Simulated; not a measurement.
Results of a calculation; reference values are marked as such.
Ionisation ladder of nobelium, from No66+ to No87+. Each ion is in the ground configuration listed by NIST, and IE = E(next ion) - E(this ion). Code: a radial shooting solver on a logarithmic mesh with Libxc functionals. Model: scalar-relativistic Kohn-Sham, exchange-only LDA, spin-polarised, spherical densities, point nucleus; open shells are filled with parallel spins first (spin-orbit coupling, left out, can overturn this in heavy ions).

species      configuration  E (hartree)  IE, Delta-SCF (eV)  -e(HOMO) (eV)     HOMO  <r> HOMO (bohr)  IE, NIST (eV)    kind  error (eV)
No66+                 [Kr]  -32778.3868              4987.2         4949.0       4p            0.264           4850  theory      +137.2
No67+    [Ar] 3d10 4s2 4p5  -32595.1101              5072.1         5034.2  4p down            0.263           4930  theory      +142.1
No68+    [Ar] 3d10 4s2 4p4  -32408.7126              5155.8         5118.6  4p down            0.262           5030  theory      +125.8
No69+    [Ar] 3d10 4s2 4p3  -32219.2401              5263.0         5223.9    4p up            0.261           5110  theory      +153.0
No70+    [Ar] 3d10 4s2 4p2  -32025.8281              5349.4         5310.5    4p up            0.260           5750  theory      -400.6
No71+    [Ar] 3d10 4s2 4p1  -31829.2400              5434.6         5396.4    4p up            0.259           5850  theory      -415.4
No72+        [Ar] 3d10 4s2  -31629.5218              6146.9         6107.9       4s            0.243           6110  theory       +36.9
No73+        [Ar] 3d10 4s1  -31403.6289              6246.8         6207.4    4s up            0.243           6210  theory       +36.8
No74+            [Ar] 3d10  -31174.0639              9804.3         9715.0       3d            0.117           9680  theory      +124.3
No75+             [Ar] 3d9  -30813.7637              9997.8         9908.1  3d down            0.117           9860  theory      +137.8
No76+             [Ar] 3d8  -30446.3506             10192.2        10102.1  3d down            0.116          10060  theory      +132.2
No77+             [Ar] 3d7  -30071.7940             10387.2        10296.8  3d down            0.116          10270  theory      +117.2
No78+             [Ar] 3d6  -29690.0707             10582.6        10492.0  3d down            0.115          10470  theory      +112.6
No79+             [Ar] 3d5  -29301.1678             10833.7        10740.0    3d up            0.114          10660  theory      +173.7
No80+             [Ar] 3d4  -28903.0380             11035.5        10941.4    3d up            0.114          11200  theory      -164.5
No81+             [Ar] 3d3  -28497.4899             11238.2        11143.7    3d up            0.113          11410  theory      -171.8
No82+             [Ar] 3d2  -28084.4941             11441.5        11346.7    3d up            0.113          11630  theory      -188.5
No83+             [Ar] 3d1  -27664.0282             11645.0        11550.1    3d up            0.112          11840  theory      -195.0
No84+                 [Ar]  -27236.0807             12851.5        12771.0       3p            0.124          12420  theory      +431.5
No85+         [Ne] 3s2 3p5  -26763.7980             13033.1        12952.9  3p down            0.124          12600  theory      +433.1
No86+         [Ne] 3s2 3p4  -26284.8419             13211.6        13132.9  3p down            0.123          12800  theory      +411.6
No87+         [Ne] 3s2 3p3  -25799.3261             13444.7        13361.0    3p up            0.123          12980  theory      +464.7

Reference values: NIST Atomic Spectra Database (exp. = measured, semi-emp. = semi-empirical, theory = theoretical value adopted there). The ionisation energy per charge of the ion left behind rises most, in proportion, at No74+ ([Ar] 3d10), from 84.416 to 130.72 eV. Open shells are spherical and high-spin; term and fine-structure splittings are not resolved. Spin-orbit splitting is averaged out at the scalar-relativistic level.

Cost: 23 timed runs behind this took 0.12 to 0.21 s of wall time each (median 0.16 s), on one thread (processor not recorded).
